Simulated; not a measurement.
Results of a calculation; reference values are marked as such.
Pb2+, configuration [Xe] 4f14 5d9.5 6s2 6p0.5 (fractional occupations, a model configuration).

Code: a radial shooting solver on a logarithmic mesh with Libxc functionals. Model: Dirac Kohn-Sham, SOGGA, spin-unpolarised, spherical densities, finite nucleus; open shells fill j = l - 1/2 first; Fermi nuclear charge, rms radius 5.5012 fm.

Energy parts (hartree):
part                       energy
total                 -20915.3029
kinetic                24318.6392
electron-nucleus      -52864.8142
Hartree                 8014.1003
exchange-correlation    -383.2282

Orbitals (lengths in bohr, moments of r in powers of bohr; <r^-3> diverges for s and p1/2; r(90%) holds 90 % of the orbital's charge):
orbital  occ.  eigenvalue (hartree)  r(90%)  <r^-3>
1s1/2       2             -3230.512  0.0294       -
2s1/2       2             -577.9649   0.105       -
2p1/2       2             -555.3739  0.0918       -
2p3/2       4             -474.9628   0.104   23380
3s1/2       2             -139.2663   0.256       -
3p1/2       2             -129.0038   0.248       -
3p3/2       4             -111.0646   0.271    5520
3d3/2       4             -94.07907   0.244   969.1
3d5/2       6             -90.25977   0.251   791.0
4s1/2       2             -32.07115   0.551       -
4p1/2       2             -27.61870   0.560       -
4p3/2       4             -23.22421   0.609    1358
4d3/2       4             -15.94272   0.633   216.3
4d5/2       6             -15.12230   0.649   172.4
5s1/2       2              -5.99199    1.22       -
4f5/2       6              -5.69278   0.716   37.89
4f7/2       8              -5.50781   0.726   35.90
5p1/2       2              -4.46736    1.31       -
5p3/2       4              -3.64010    1.45   251.8
5d3/2       4              -1.52543    1.89   26.67
5d5/2     5.5              -1.42697    1.96   20.68
6s1/2       2              -1.04649    3.09       -
6p1/2     0.5              -0.72079    3.69       -
6p3/2       0              -0.63148    4.07   27.00

The highest occupied level is 6p1/2 at -19.614 eV. Summed over all electrons, <r^2> = 47.64 bohr^2, which gives a Langevin (diamagnetic) susceptibility term of -37.7 x 10^-6 cm^3/mol. The electron density at the nucleus is 2.732e+06 e/bohr^3. The density falls to 0.001 e/bohr^3 at r = 3.80 bohr.

Time and hardware: the run behind this took 0.17 s of wall time on one thread (processor not recorded).
